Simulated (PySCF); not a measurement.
**A survey of ¹⁵N NMR shifts**

- GFN2-xTB structure
- PBE0/pcSseg-1 with gauge-including orbitals
- code: PySCF 2.14
- fast rotation and ring inversion assumed for equivalent nuclei, non-relativistic, no solvent, a single conformation

Shieldings were converted by a linear fit to measured shifts: ¹⁵N: δ = -148.07 − 0.921σ (rms 6.3 ppm, 71 shifts vs CH3NO2, solution or neat liquid). Occasional misses reach two or three times the rms, and more in compound classes unlike the fitted ones.

Q: Give the ¹⁵N shifts of `[H]/N=C\c1ccccc1Cl`, `CCCn1nc([SiH3])c(C=O)n1`, `O=S(=O)(c1ncno1)C(F)(F)F`, `C=Nc1cccc(Cl)c1`, `C=Cc1[nH]nc(S[SiH3])c1C`.

A: 
| compound | environment | δ (ppm) |
| --- | --- | --- |
| [H]/N=C\c1ccccc1Cl | imine nitrogen | -76.0 |
| [CH3:1][CH2:2][CH2:3][n:4]1[n:5][c:6]([SiH3:7])[c:8]([CH:9]=[O:10])[n:11]1 | N5: pyridine-type nitrogen of an azole | -43.2 |
| [CH3:1][CH2:2][CH2:3][n:4]1[n:5][c:6]([SiH3:7])[c:8]([CH:9]=[O:10])[n:11]1 | N11: pyridine-type nitrogen of an azole | -52.7 |
| [CH3:1][CH2:2][CH2:3][n:4]1[n:5][c:6]([SiH3:7])[c:8]([CH:9]=[O:10])[n:11]1 | N4: pyrrole-type ring nitrogen | -123.3 |
| [O:1]=[S:2](=[O:3])([c:4]1[n:5][cH:6][n:7][o:8]1)[C:9]([F:10])([F:11])[F:12] | N7: pyridine-type nitrogen of an azole | -15.3 |
| [O:1]=[S:2](=[O:3])([c:4]1[n:5][cH:6][n:7][o:8]1)[C:9]([F:10])([F:11])[F:12] | N5: pyridine-type nitrogen of an azole | -128.2 |
| C=Nc1cccc(Cl)c1 | imine nitrogen | -15.9 |
| [CH2:1]=[CH:2][c:3]1[nH:4][n:5][c:6]([S:7][SiH3:8])[c:9]1[CH3:10] | N5: pyridine-type nitrogen of an azole | -100.6 |
| [CH2:1]=[CH:2][c:3]1[nH:4][n:5][c:6]([S:7][SiH3:8])[c:9]1[CH3:10] | N4: pyrrole-type ring nitrogen | -194.6 |

Run times: 5 timed runs behind this (PBE0/pcSseg-1 NMR shielding; inputs of 13 to 22 atoms) needed 42 s to 2.2 min of wall time each (median 50 s), on one thread of various Arm Neoverse and Intel Xeon processors (where recorded). Some hosts were shared with other jobs, which can slow a run.
